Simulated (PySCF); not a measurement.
Here is a job for PySCF.
```python
from pyscf import gto, scf, dft

mol = gto.M(
    atom='''
C    -0.00129317   -0.00275161    0.32081465
C     0.00476049   -0.75084329   -0.93743343
C     0.00274446    0.76681235   -0.92442470
C    -0.00656195   -0.01396254    1.62791476
H    -0.89706014   -1.26329903   -1.24208508
H     0.91033734   -1.26096073   -1.23477960
H     0.90695617    1.28435584   -1.21296218
H    -0.90044131    1.28201754   -1.22026766
H    -0.00762667   -0.93636207    2.18656861
H    -0.01006437    0.89871900    2.20229818
''',
    basis='3-21g',
    verbose=4,
)

mf = dft.RKS(mol)
mf.xc = 'camb3lyp'
mf.kernel()
```

**Question.** Estimate the HOMO energy that CAMB3LYP/3-21G run with PySCF returns for this input.

**Answer.** -8.61 eV

**Question.** What is the computed number of basis functions (CAMB3LYP/3-21G)?

**Answer.** 48

**Question.** What is the computed nuclear repulsion energy (CAMB3LYP/3-21G)?

**Answer.** 110.0010 Eh

**Question.** What HOMO-LUMO gap does CAMB3LYP/3-21G give?

**Answer.** 10.68 eV

**Question.** What is the computed Mulliken (on the basis functions themselves) charges in atom order (CAMB3LYP/3-21G)?

**Answer.** C1 -0.01, C2 -0.36, C3 -0.36, C4 -0.51, H5 0.22, H6 0.22, H7 0.22, H8 0.22, H9 0.19, H10 0.19

**Question.** Give the dipole moment at the level CAMB3LYP/3-21G.

**Answer.** 0.34 D
